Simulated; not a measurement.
Reaction (ligand exchange at the Si–C bond): `BC[SiH2][NH][AlH2]` + `O[SiH3]` → `[AlH2][NH][SiH2]O[SiH3]` + `BC`

Calculated with an electronic-structure code (gas phase, PBE0-D4/def2-TZVP geometries, no zero-point term in ΔE). CCSD(T)/CBS is the MP2 limit (def2-TZVPP, def2-QZVPP) plus CCSD(T) − MP2 in def2-TZVPP, frozen cores. This one scheme is used for every species. Functionals use def2-TZVPP. B3LYP here is the variant with VWN-RPA as its local correlation; programs differ in this. One conformer a species, not always the lowest.

Task: Is it downhill or uphill in electronic energy at CCSD(T)/CBS, and by how much? (An estimate is asked.)

Result: The calculation gave: Downhill: ΔE = -25.9 kcal/mol.

Task: What do these levels give: PBE0-D4, B2PLYP, r2SCAN, B3LYP, HF/def2-TZVPP, SCS-MP2/def2-TZVPP? (Best estimate.)

Result: The calculation gave: PBE0-D4 -24.0, B2PLYP -27.1, r2SCAN -25.5, B3LYP -27.2, HF/def2-TZVPP -32.1, SCS-MP2/def2-TZVPP -27.0 kcal/mol.

Largest T1 diagnostic among the species: 0.012.

In def2-TZVPP, CCSD(T) changes the Hartree–Fock value by +6.2 kcal/mol (the triples alone add +0.9 kcal/mol) and MP2 changes it by +6.3 kcal/mol. From PBE to PBE0 (25 % exact exchange), in def2-TZVPP and without D4, ΔE moves by −1.5 kcal/mol.

Wall-clock times of runs on species here (6 to 14 atoms): PBE0-D4/def2-TZVPP single point (4 runs), 1 to 5.5 s each; CCSD(T)/def2-TZVPP single point (4 runs), 5.5 s to 13 min each. They ran on 2 to 4 threads of Arm Neoverse V1 (where recorded). Some hosts were shared, and the program was a development build.
